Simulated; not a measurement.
The gradient vanishes at this geometry of [AlH3]+.

```xyz
4

Al    -0.4124     0.0000     0.0000
H     -0.5997     0.0000     1.5641
H     -0.5997     0.0000    -1.5641
H      1.6119     0.0000     0.0000
```
Charge +1, spin multiplicity 2.

Q: A frequency calculation with PBE-D3(BJ)/def2-TZVP, unrestricted as run follows. What does it show?

A: First-order saddle, 98i cm⁻¹. Harmonic wavenumbers (cm⁻¹): 98i, 504, 518, 596, 1901, 1983. The lowest imaginary mode moves mainly H4, H2, H3. Stepping along it and relaxing lowers the energy by 0.114 eV: it rearranges (formed Al1–H4), and the centre is planar with angles of 65°, 148° and 148° (that point against this one: Al–H 1.56/1.68 against 1.58/2.02 Å; sorted bond angles differing by up to 51°, perhaps another electronic state), and the point group is then C2v (minimum). The finite-difference Hessian keeps the D3 coordination weights fixed. At the final point <S²> = 0.76.
